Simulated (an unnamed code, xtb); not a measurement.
One start, two levels: [ZnCl2]+ (intended: bonds Zn1–Cl2, Zn1–Cl3), every atom displaced at random, sigma 0.30 A.

```xyz
3

Zn     0.2305     0.1207    -0.5400
Cl    -0.8262     0.0544    -1.5007
Cl     0.5958    -0.1752     2.0406
```
Charge +1, spin multiplicity 2.

With GFN2-xTB as run in xtb 6.7.1 the first stationary point (minimum) lies 235.7 kcal/mol below the start; the intended bonds are there; point group D∞h.

**Question.** What does r2SCAN/def2-TZVP, unrestricted as run in the unnamed code give from the same start?

**Answer.** The same connectivity: the first stationary point (minimum) lies 261.2 kcal/mol below the start; the intended bonds are there; point group D∞h.
Bonds (Å): Zn1–Cl2 2.103, Zn1–Cl3 2.103; angles (°): Cl2–Zn1–Cl3 180.0. The multiplicity was held at 2; other spin states were not compared, and one may lie lower.
GFN2-xTB: This xTB method has no spin polarisation; the multiplicity only sets the occupations.
r2SCAN: <S²> = 0.76. Bonds are judged by distance (1.2 times the sum of covalent radii, 1.32 for bridging hydrogen, 1.5 where pieces are held stiffly; atoms across a flat four-ring of two O, N, S or halogen bridges, and doubly bridged s-block atoms, are not joined).
